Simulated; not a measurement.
Reactions of C3H6Ge, SMILES `C#[C][GeH2][CH3]`.

Calculated with an electronic-structure code (gas phase, PBE0-D4/def2-TZVP geometries, no zero-point term in ΔE). CCSD(T)/CBS adds triple-zeta CCSD(T) − MP2 to the extrapolated MP2 energy (def2 sets, frozen cores). This one scheme is used for every species. Functionals use def2-TZVPP. Elements past krypton have def2 core potentials. For Ga, Ge, Sb outer-core shells are correlated without core-valence functions, which leaves a few kJ/mol of doubt a bond. Scalar relativity is left out up to krypton. Each species was taken in one conformer, which may not be the lowest.

```csv
reaction,HF/CBS(def2) (kJ/mol),ωB97M-V (kJ/mol),PBE0-D4 (kJ/mol),ωB97X-V (kJ/mol)
`C#[C][GeH2][CH3]` + `[SbH3]` → `C#[C][GeH2][SbH2]` + CH₄,-59,-63,-71,-61
`C#[C][GeH2][CH3]` + `C#CC(=O)[SiH3]` → `C#[C][GeH2][C]#C` + `CC(=O)[SiH3]`,-30,-20,-13,-20
`C#[C][GeH2][CH3]` + `C[SiH3]` → `C[SiH2][GeH2][CH3]` + `C#C`,26,9,1,9
`C#[C][GeH2][CH3]` + `[CH3][Ga]([Cl])[C]#N` → `C#[C][GeH2][Cl]` + `[CH3][Ga]([CH3])[C]#N`,51,46,47,47
`C#[C][GeH2][CH3]` + `C#CO` → `C#C[O][GeH2][CH3]` + `C#C`,-37,-32,-27,-33
`C#[C][GeH2][CH3]` + H–F → `C#[C][GeH2][F]` + CH₄,-96,-74,-67,-78
`C#[C][GeH2][CH3]` + H₂ → `C#[C][GeH3]` + CH₄,-56,-36,-36,-37
`C#[C][GeH2][CH3]` + `FC#CCCCl` → `C#[C][GeH2][CH2]Cl` + `CCC#CF`,21,20,20,19
`C#[C][GeH2][CH3]` + H₂ → `[CH3][GeH3]` + `C#C`,-15,-1,0,-1
`C#[C][GeH2][CH3]` → `C#CC` + `[GeH2]`,165,185,194,198
```

(1) Give the CCSD(T)/CBS values in the same order. (Estimate.)

Largest T1 diagnostic: 0.016, for `C#CC(=O)[SiH3]`.

Answers

(1) The calculation gave: -68, -20, 8, 47, -30, -64, -32, 19, 3, 201 kJ/mol.

Wall-clock times of runs on species here (2 to 14 atoms): PBE0-D4/def2-TZVPP single point (25 runs), 0.05 to 7 s each on 2 to 4 threads, plus one NVIDIA H100 GPU for one of the runs; PBE0-D4/def2-TZVP vibrational analysis (21 runs), 0.15 s to 3.1 min each on 2 to 4 threads, plus one NVIDIA H100 GPU for one of the runs. They ran on various AMD EPYC, Arm Neoverse and Intel Xeon processors (where recorded). Some hosts and some GPUs were shared, so the times are rough. The program was a development build.
